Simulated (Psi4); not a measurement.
HCl₃HfO, charge +1, doublet, at the geometry of the source list (the multiplicity is a formal guess) (core potentials on Hf).

Psi4 was given this input:
```
memory 2 GB

molecule mol {
1 2
Hf    0.354600    0.042300   -0.046000
Cl    2.297800    0.911500   -0.760000
Cl    0.776000   -0.742900    2.010200
Cl   -0.064400   -1.780100   -1.287900
O    -1.233800    0.953300   -0.004900
H    -2.130200    0.615800    0.088600
}

set {
  basis def2-sv(p)
  reference uks
}

energy('m06-2x')
print_variables()
```

What number of basis functions does M06-2X/def2-SV(P) in Psi4 give?

95

Predict the nuclear repulsion energy from M06-2X/def2-SV(P).

377.9404 Eh

What total energy does M06-2X/def2-SV(P) give?

-1503.611108 Ha

What <S^2> does M06-2X/def2-SV(P) give?

0.766

These values belong to the state on which the SCF converged, which isn't shown to be the lowest.

Roughly what does it cost on one core?

about 22 core-seconds (a rough figure).
